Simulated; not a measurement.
All-electron atom: the protactinium ion Pa87+ in [He] 2s2. All-electron calculation, Dirac Kohn-Sham, LB94 model potential, spin-unpolarised, spherical densities, finite nucleus; Fermi nuclear charge, rms radius 5.6995 fm. Program: a radial shooting solver on a logarithmic mesh with Libxc functionals.

Unscreened Slater integrals over Kohn-Sham orbitals (hartree). Large and small components are both included. Empty in this configuration: 2p1/2.

integral          value
F0(2s1/2,2s1/2)  16.432
F0(2s1/2,1s1/2)  24.145
G0(2s1/2,1s1/2)  3.2541
F0(2s1/2,2p1/2)  17.987
G1(2s1/2,2p1/2)  8.7499
F0(1s1/2,1s1/2)  69.463
F0(1s1/2,2p1/2)  28.955
G1(1s1/2,2p1/2)  4.7240
F0(2p1/2,2p1/2)  20.659

Timing: the calculation behind this needed 0.03 s on one thread (processor not recorded).
